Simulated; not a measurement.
Species: neutral tennessine. Configuration: [Rn] 5f14 6d10 7s2 7p5 (a chosen configuration; the ground configuration is not known).

Method: scalar-relativistic Kohn-Sham, r2SCAN, spin-unpolarised, spherical densities, finite nucleus; meta-GGA in the generalised Kohn-Sham scheme; Fermi nuclear charge, rms radius 6.13 fm (estimated from 0.836 A^(1/3) + 0.57 fm); computed with a radial shooting solver on a logarithmic mesh with Libxc functionals.

Energy parts (eV):
total: -1439365.66
kinetic: 1989575.56
electron-nucleus: -3911225.09
Hartree: 502479.21
exchange-correlation: -20195.34

Orbitals (lengths in bohr, moments of r in powers of bohr; r(max) is where P^2 peaks):
1s: occ. 2; eigenvalue (eV) -217488.6; r(max) 0.004615
2s: occ. 2; eigenvalue (eV) -45368.71; r(max) 0.03126
2p: occ. 6; eigenvalue (eV) -32884.58; r(max) 0.02995
3s: occ. 2; eigenvalue (eV) -12326.16; r(max) 0.09146
3p: occ. 6; eigenvalue (eV) -9011.536; r(max) 0.1017
3d: occ. 10; eigenvalue (eV) -7184.357; r(max) 0.08485
4s: occ. 2; eigenvalue (eV) -3623.431; r(max) 0.2033
4p: occ. 6; eigenvalue (eV) -2552.022; r(max) 0.2316
4d: occ. 10; eigenvalue (eV) -1855.753; r(max) 0.2349
4f: occ. 14; eigenvalue (eV) -1235.118; r(max) 0.1975
5s: occ. 2; eigenvalue (eV) -993.4981; r(max) 0.4040
5p: occ. 6; eigenvalue (eV) -635.3278; r(max) 0.4686
5d: occ. 10; eigenvalue (eV) -376.4819; r(max) 0.5134
5f: occ. 14; eigenvalue (eV) -142.2128; r(max) 0.5548
6s: occ. 2; eigenvalue (eV) -208.6603; r(max) 0.7851
6p: occ. 6; eigenvalue (eV) -105.2777; r(max) 0.9549
6d: occ. 10; eigenvalue (eV) -32.0579; r(max) 1.178
7s: occ. 2; eigenvalue (eV) -25.3311; r(max) 1.679
7p: occ. 5; eigenvalue (eV) -6.3860; r(max) 2.371

The highest occupied level is 7p at -6.386 eV. The density falls to 0.001 e/bohr^3 at r = 4.84 bohr. Summed over all electrons, <r^2> = 97.17 bohr^2, which gives a Langevin (diamagnetic) susceptibility term of -77 x 10^-6 cm^3/mol. The electron density at the nucleus is 6.515e+07 e/bohr^3 (large components only).

Cost: the run behind this took 0.23 s of wall time on one thread (processor not recorded).
